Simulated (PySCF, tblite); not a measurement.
Isomers of C8H13P. Level: GFN2-xTB in tblite, geometry and Hessian alike; calculated harmonic values, unscaled, isolated species. Against measured fundamentals such values can be off by several per cent, at times by over 20. Modes of hydrogen on phosphorus can be 10 to 20 % off. One conformer each.

Electronic energies: PBE0/pcSseg-1 single points on the GFN2-xTB geometries (PySCF, gas phase).

```tsv
SMILES	electronic energy, lowest = 0 (kcal/mol)
C=CC[P@@]1(=C)C=CCC1	49.0
CC(C)(C)p1cccc1	4.3
C#CCP(C)C1CCC1	49.2
C=CCPC1=CCCC1	17.3
C=CP1CCC=C1CC	11.2
C=CC1CP(C2CC2)C1	33.2
CCc1ccp(C)c1C	0.0
```

**Question.** How do GFN2-xTB zero-point energies change the relative energies?

**Answer.** 
```tsv
SMILES	ZPE (kcal/mol)	of it from modes above 1550 cm⁻¹	electronic (kcal/mol)	with ZPE, lowest = 0 (kcal/mol)	lowest mode (cm⁻¹)	rings
CCc1ccp(C)c1C	115.7	58.5	0.0	0.0	49	1
CC(C)(C)p1cccc1	116.0	58.7	4.3	4.6	40	1
C=CP1CCC=C1CC	115.9	60.6	11.2	11.4	29	1
C=CCPC1=CCCC1	115.2	59.7	17.3	16.8	35	1
C=CC1CP(C2CC2)C1	116.2	58.9	33.2	33.8	31	2
C=CC[P@@]1(=C)C=CCC1	113.2	60.6	49.0	46.5	54	1
C#CCP(C)C1CCC1	114.7	59.2	49.2	48.2	42	1
```

The zero-point energies span 3.0 kcal/mol, from `C=CC[P@@]1(=C)C=CCC1` to `C=CC1CP(C2CC2)C1`. The order is unchanged.

**Question.** And how do the electronic energies of GFN2-xTB itself compare?

**Answer.** `CCc1ccp(C)c1C` 0.0; `CC(C)(C)p1cccc1` 5.1; `C=CP1CCC=C1CC` 13.6; `C=CCPC1=CCCC1` 14.2; `C=CC1CP(C2CC2)C1` 24.9; `C=CC[P@@]1(=C)C=CCC1` 50.5; `C#CCP(C)C1CCC1` 36.3 kcal/mol, lowest = 0. Against the energies above, taken from the same isomer `CCc1ccp(C)c1C`, the largest difference is 12.9 kcal/mol.

**Question.** What do entropy and thermal enthalpy add at 298.15 K and 1 bar (rigid rotor, harmonic oscillator, one conformer each)?

**Answer.** 
| SMILES | point group | symmetry number | S (cal/(mol K)) | H − H(0) (kcal/mol) | ZPE + H − H(0) − TS (kcal/mol) |
| --- | --- | --- | --- | --- | --- |
| CCc1ccp(C)c1C | C1 | 1 | 103.9 | 7.66 | 92.3 |
| CC(C)(C)p1cccc1 | Cs | 1 | 99.5 | 7.26 | 93.6 |
| C=CP1CCC=C1CC | C1 | 1 | 103.8 | 7.41 | 92.3 |
| C=CCPC1=CCCC1 | C1 | 1 | 103.5 | 7.21 | 91.5 |
| C=CC1CP(C2CC2)C1 | C1 | 1 | 101.1 | 6.97 | 93.0 |
| C=CC[P@@]1(=C)C=CCC1 | C1 | 1 | 100.6 | 7.36 | 90.6 |
| C#CCP(C)C1CCC1 | C1 | 1 | 106.4 | 7.77 | 90.7 |

Wall time of the runs with 22 atoms in the input, where recorded: PBE0/pcSseg-1 NMR shielding in PySCF (7 runs), 38 s to 2.1 min each. They ran on one thread of various Arm Neoverse and Intel Xeon processors (where recorded). Some hosts were shared with other jobs, which can slow a run.
